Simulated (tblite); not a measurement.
Compound: C₄HF₃O.
Numbering: `[O:1]=[CH:2][C:3]#[C:4][C:5]([F:6])([F:7])[F:8]` (hydrogens: H9 on C2)

Computed with GFN2-xTB (tblite), gas phase: Langevin dynamics at 300 K from the optimised GFN2-xTB geometry, time step 0.5 fs, friction 0.01 fs⁻¹, 2000 steps. Over the second half of the run the saved frames average 283 K.

The optimised geometry, where the run starts:
```
atom  x, y, z in Å
O1      3.074   -0.592    0.507
C2      2.319    0.121   -0.084
C3      0.882    0.036   -0.024
C4     -0.318   -0.038    0.026
C5     -1.778   -0.100    0.066
F6     -2.234   -1.283   -0.361
F7     -2.246    0.084    1.306
F8     -2.336    0.840   -0.709
H9      2.651    0.938   -0.752
```

t = 25 fs, T = 250 K, E(pot) 0.123 eV above the start
```
atom  x, y, z in Å  |  force x, y, z in eV/Å
O1      2.987   -0.625    0.566    0.038   0.214  -0.385
C2      2.308   -0.041   -0.228   -0.392   0.075   0.413
C3      0.882    0.180   -0.005   -0.327  -0.365  -0.251
C4     -0.314    0.060    0.135   -0.255  -0.043  -0.043
C5     -1.801   -0.091    0.092    0.603   0.201   0.768
F6     -2.114   -1.317   -0.348   -0.047   0.377  -0.201
F7     -2.423    0.038    1.293    0.546  -0.013  -0.480
F8     -2.333    0.850   -0.696   -0.092  -0.331  -0.147
H9      2.659    0.347   -1.212   -0.073  -0.116   0.326
```

t = 50 fs, T = 244 K, E(pot) 0.247 eV above the start
```
atom  x, y, z in Å  |  force x, y, z in eV/Å
O1      2.894   -0.583    0.666    0.099   0.161  -0.143
C2      2.174   -0.178   -0.198    0.767  -0.210  -0.950
C3      0.822    0.183   -0.054   -1.371  -0.004   0.737
C4     -0.353    0.163    0.238    0.596   0.232  -0.051
C5     -1.789   -0.077    0.149    0.098   0.872   0.168
F6     -1.897   -1.313   -0.309   -0.677  -0.506  -0.470
F7     -2.492    0.003    1.278    0.221  -0.063   0.182
F8     -2.369    0.812   -0.686   -0.011  -0.454  -0.150
H9      2.423   -0.150   -1.306    0.279  -0.029   0.678
```

t = 125 fs, T = 301 K, E(pot) 0.157 eV above the start
```
atom  x, y, z in Å  |  force x, y, z in eV/Å
O1      2.873   -0.513    0.980   -0.071   0.163   0.364
C2      2.159   -0.294    0.045    0.373  -0.509   0.375
C3      0.746   -0.149    0.064   -2.319   0.554   0.290
C4     -0.464    0.023    0.121    2.111  -0.062  -0.143
C5     -1.908   -0.119    0.005   -0.086   0.409   0.066
F6     -2.089   -1.331   -0.540   -0.666  -0.138   0.293
F7     -2.535    0.005    1.192    0.149  -0.492  -0.431
F8     -2.517    0.767   -0.805    0.329  -0.130   0.052
H9      2.551   -0.309   -0.961    0.179   0.204  -0.865
```

t = 325 fs, T = 342 K, E(pot) 0.243 eV above the start
```
atom  x, y, z in Å  |  force x, y, z in eV/Å
O1      3.053   -0.513    1.101   -0.510   0.052  -0.662
C2      2.393   -0.605    0.099    0.447   0.403   1.021
C3      1.037   -0.204   -0.087   -1.669  -0.309   0.789
C4     -0.171   -0.315    0.014    0.566   0.440  -0.655
C5     -1.642   -0.235    0.040    0.177  -0.988  -0.283
F6     -2.256   -1.365   -0.427    0.522   0.503  -0.389
F7     -2.043   -0.181    1.285   -0.398   0.429   1.297
F8     -2.151    0.807   -0.604    0.094   0.039  -0.250
H9      2.709   -1.075   -0.808    0.771  -0.567  -0.868
```

t = 375 fs, T = 353 K, E(pot) 0.228 eV above the start
```
atom  x, y, z in Å  |  force x, y, z in eV/Å
O1      3.132   -0.566    0.907   -0.002  -0.074  -0.117
C2      2.385   -0.749   -0.003   -0.667  -0.020  -0.260
C3      0.935   -0.607    0.034    1.669  -0.024   0.167
C4     -0.197   -0.247   -0.064   -1.986   0.783   0.075
C5     -1.685   -0.198    0.017    0.703  -0.208   0.029
F6     -2.056   -1.413   -0.441   -0.697   0.407  -0.417
F7     -2.102   -0.148    1.274    0.002   0.022   0.585
F8     -2.336    0.817   -0.589    0.654  -0.874  -0.242
H9      2.668   -1.030   -1.040    0.324  -0.011   0.181
```

t = 400 fs, T = 294 K, E(pot) 0.321 eV above the start
```
atom  x, y, z in Å  |  force x, y, z in eV/Å
O1      3.081   -0.619    0.769    0.584   0.084   0.412
C2      2.281   -0.690   -0.105    1.540  -0.666  -1.712
C3      0.903   -0.625   -0.004   -2.426   1.150   0.146
C4     -0.219   -0.154   -0.033    1.819  -0.894   0.203
C5     -1.631   -0.264    0.053   -1.897   0.996  -0.045
F6     -2.022   -1.415   -0.491   -0.242  -0.324   0.199
F7     -2.093   -0.189    1.327    0.176  -0.246  -0.568
F8     -2.308    0.704   -0.632    0.388  -0.325   0.334
H9      2.553   -0.875   -1.221    0.057   0.226   1.031
```

t = 500 fs, T = 194 K, E(pot) 0.242 eV above the start
```
atom  x, y, z in Å  |  force x, y, z in eV/Å
O1      3.077   -0.707    0.512    0.142  -0.223  -0.754
C2      2.265   -0.548   -0.358    0.934   1.001  -0.414
C3      0.890   -0.396   -0.105   -1.931  -0.353   0.114
C4     -0.306   -0.430    0.090    1.733   0.019   0.117
C5     -1.742   -0.414    0.141    0.354   1.976  -0.669
F6     -2.236   -1.547   -0.193   -1.016  -1.987  -0.499
F7     -2.263   -0.043    1.292   -0.220   0.268   0.539
F8     -2.152    0.496   -0.813   -0.238  -0.155   0.397
H9      2.461   -0.324   -1.479    0.242  -0.547   1.170
```

t = 600 fs, T = 300 K, E(pot) 0.203 eV above the start
```
atom  x, y, z in Å  |  force x, y, z in eV/Å
O1      2.921   -0.771    0.679    1.082  -0.328   0.480
C2      2.286   -0.094   -0.050   -1.581   0.401  -0.790
C3      0.816   -0.168   -0.018    0.331  -0.054  -0.330
C4     -0.347   -0.492   -0.008    0.668   0.536  -0.432
C5     -1.781   -0.461    0.124   -1.148   1.099  -0.238
F6     -2.404   -1.599   -0.054   -0.088  -0.759  -0.069
F7     -2.059   -0.027    1.361   -0.264   0.074   0.217
F8     -2.448    0.427   -0.727    1.024  -0.620   0.613
H9      2.659    0.604   -0.848   -0.024  -0.350   0.549
```

t = 800 fs
```
atom  x, y, z in Å
O1      2.996    0.032    0.942
C2      2.168    0.294    0.120
C3      0.747    0.009    0.268
C4     -0.434    0.173    0.325
C5     -1.769   -0.276    0.398
F6     -1.913   -1.471   -0.205
F7     -2.392   -0.253    1.658
F8     -2.536    0.592   -0.356
H9      2.350    0.957   -0.738
```

Q: Estimate the potential energy and the forces of this last frame.

A: 0.421 eV above the start.

```tsv
atom	Fx (eV/Å)	Fy (eV/Å)	Fz (eV/Å)
O1	0.080	-0.253	-0.275
C2	-0.487	0.495	0.813
C3	2.210	0.284	-0.359
C4	0.004	-0.560	0.676
C5	-3.038	0.876	-0.085
F6	-0.088	0.332	0.842
F7	1.141	-0.453	-1.782
F8	0.051	-0.561	0.487
H9	0.128	-0.161	-0.318
```

The bond farthest from its length at the start is C5–F7 (1.405 against 1.338 Å), and half the difference of its two atoms' forces along it is -1.70 eV/Å (positive lengthens). The largest atomic force is 3.16 eV/Å.

What follows is the cost of the whole dynamics run. On AMD EPYC 7R13, one thread, shared host, this took 8.1 s wall and 0.19 GiB of memory at its peak.
